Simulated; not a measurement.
Consider the cleavage of the Al–Si bond: `C=CN[SiH2][AlH2]` + `[SiH3]N[SiH3]` → `[AlH2][N]([SiH3])[SiH3]` + `C=CN[SiH3]`.

Isolated molecules relaxed with PBE0-D4/def2-TZVP; ΔE leaves out vibrations. CCSD(T)/CBS is the MP2 limit (def2-TZVPP, def2-QZVPP) plus CCSD(T) − MP2 in def2-TZVPP, frozen cores. This one scheme is used for every species. Functionals use def2-TZVPP. Each species was taken in one conformer, which may not be the lowest.

CCSD(T)/CBS gives -60.2 kJ/mol.

Question: Another level gave -88.2 kJ/mol. Which?
A. B2PLYP/def2-TZVPP
B. SCS-MP2/def2-TZVPP
C. HF/def2-TZVPP
D. ωB97X-V/def2-TZVPP

Answer: C. HF/def2-TZVPP -88.2, B2PLYP -64.7, ωB97X-V -51.5, SCS-MP2/def2-TZVPP -73.6 kJ/mol.

Largest T1 diagnostic among the species: 0.016.

In def2-TZVPP, CCSD(T) changes the Hartree–Fock value by +28.7 kJ/mol (the triples alone add +5.7 kJ/mol) and MP2 changes it by +22.4 kJ/mol. From PBE to PBE0 (25 % exact exchange), in def2-TZVPP and without D4, ΔE moves by −5.0 kJ/mol.

CCSD(T)/CBS has its own doubt, a few kJ/mol and more with outer-core shells, so smaller differences from it don't rank the levels.

Wall times of runs on species here: PBE0-D4/def2-TZVP vibrational analysis (3 runs), 86 s to 2.8 min each. They ran on 2 to 4 threads of AMD EPYC 7R13 or Intel Xeon 6975P-C (where recorded), plus one NVIDIA H100 GPU for one of the runs. Some shared hosts and GPUs; development build.
